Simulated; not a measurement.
Born–Oppenheimer molecular dynamics of BClH3OSi (7 atoms, charge 1, multiplicity 1). It starts from a relaxed structure.

Method: RKS B3LYP/6-31G.

```
ensemble                      : NVE (velocity Verlet)
time step                     : 0.5 fs
steps asked                   : 229
starting velocities drawn for : 400 K
seed                          : 747511
```

Frames 2.5 fs apart, positions in Å.

Velocities at 80 fs (Å/ps):

```
O -1.61 2.37 -6.42
B 3.96 1.27 8.07
Si 0.65 -1.58 1.09
Cl -1.43 0.85 -0.86
H 6.42 -25.52 26.84
H -2.87 -4.74 2.03
H 11.73 -6.87 -13.70
```

```xyz
7
Properties=species:S:1:pos:R:3 time_fs=80 energy_less_start_eV=0.065 T=301
O -0.076 -1.567 -0.518
B -0.679 -0.372 -0.454
Si 0.435 1.084 0.499
Cl 1.548 0.568 2.249
H -0.469 -2.337 -0.919
H -1.754 -0.077 -0.909
H 0.678 2.572 0.330
7
Properties=species:S:1:pos:R:3 time_fs=82.5 energy_less_start_eV=0.074 T=286
O -0.080 -1.559 -0.533
B -0.671 -0.370 -0.436
Si 0.437 1.080 0.502
Cl 1.544 0.570 2.247
H -0.460 -2.418 -0.862
H -1.748 -0.087 -0.894
H 0.701 2.546 0.290
7
Properties=species:S:1:pos:R:3 time_fs=85 energy_less_start_eV=0.111 T=230
O -0.083 -1.553 -0.547
B -0.668 -0.371 -0.423
Si 0.441 1.077 0.507
Cl 1.540 0.572 2.244
H -0.440 -2.455 -0.804
H -1.723 -0.088 -0.858
H 0.713 2.513 0.241
7
Properties=species:S:1:pos:R:3 time_fs=87.5 energy_less_start_eV=0.129 T=202
O -0.085 -1.551 -0.559
B -0.668 -0.376 -0.414
Si 0.445 1.075 0.512
Cl 1.536 0.574 2.242
H -0.406 -2.427 -0.747
H -1.716 -0.071 -0.812
H 0.719 2.492 0.185
7
Properties=species:S:1:pos:R:3 time_fs=90 energy_less_start_eV=0.126 T=206
O -0.084 -1.548 -0.568
B -0.670 -0.383 -0.409
Si 0.451 1.072 0.517
Cl 1.532 0.576 2.240
H -0.397 -2.437 -0.723
H -1.744 -0.037 -0.765
H 0.721 2.489 0.125
7
Properties=species:S:1:pos:R:3 time_fs=92.5 energy_less_start_eV=0.155 T=161
O -0.079 -1.543 -0.573
B -0.677 -0.390 -0.406
Si 0.458 1.070 0.522
Cl 1.528 0.578 2.238
H -0.409 -2.477 -0.732
H -1.781 -0.003 -0.712
H 0.720 2.492 0.070
7
Properties=species:S:1:pos:R:3 time_fs=95 energy_less_start_eV=0.130 T=199
O -0.074 -1.545 -0.577
B -0.691 -0.392 -0.405
Si 0.465 1.069 0.524
Cl 1.525 0.579 2.237
H -0.409 -2.450 -0.756
H -1.798 0.011 -0.650
H 0.716 2.485 0.030
7
Properties=species:S:1:pos:R:3 time_fs=97.5 energy_less_start_eV=0.134 T=195
O -0.068 -1.549 -0.579
B -0.709 -0.392 -0.405
Si 0.472 1.068 0.525
Cl 1.522 0.581 2.238
H -0.411 -2.403 -0.801
H -1.800 0.000 -0.588
H 0.710 2.465 0.012
7
Properties=species:S:1:pos:R:3 time_fs=100 energy_less_start_eV=0.106 T=237
O -0.061 -1.549 -0.579
B -0.725 -0.392 -0.403
Si 0.479 1.068 0.523
Cl 1.520 0.583 2.239
H -0.441 -2.410 -0.880
H -1.821 -0.029 -0.540
H 0.709 2.444 0.012
7
Properties=species:S:1:pos:R:3 time_fs=102.5 energy_less_start_eV=0.109 T=232
O -0.056 -1.548 -0.578
B -0.737 -0.394 -0.397
Si 0.485 1.067 0.519
Cl 1.519 0.585 2.242
H -0.464 -2.395 -0.961
H -1.874 -0.069 -0.512
H 0.716 2.442 0.025
7
Properties=species:S:1:pos:R:3 time_fs=105 energy_less_start_eV=0.076 T=282
O -0.055 -1.548 -0.580
B -0.747 -0.399 -0.389
Si 0.489 1.065 0.512
Cl 1.519 0.586 2.246
H -0.457 -2.318 -1.016
H -1.922 -0.123 -0.501
H 0.734 2.463 0.046
7
Properties=species:S:1:pos:R:3 time_fs=107.5 energy_less_start_eV=0.084 T=270
O -0.056 -1.544 -0.582
B -0.757 -0.405 -0.377
Si 0.493 1.063 0.503
Cl 1.519 0.588 2.251
H -0.452 -2.263 -1.075
H -1.933 -0.188 -0.502
H 0.759 2.491 0.076
```

Of the whole run (114 fs, mean temperature of the second half 232 K): The conserved energy stayed within 0.16 meV per atom of its start (net change 0.049 meV per atom), so the integration is sound. Over the second half the temperature averaged 0.58 of the 400 K drawn at the start: a run that starts near a minimum puts about half its kinetic energy into the potential. A run of 0.11 ps of so small a system gives no equilibrium averages. Limits of this set-up: no polarisation functions.

The run took 5.4 min on 1 thread of Arm Neoverse V2 (shared host), peak memory 0.092 GiB.
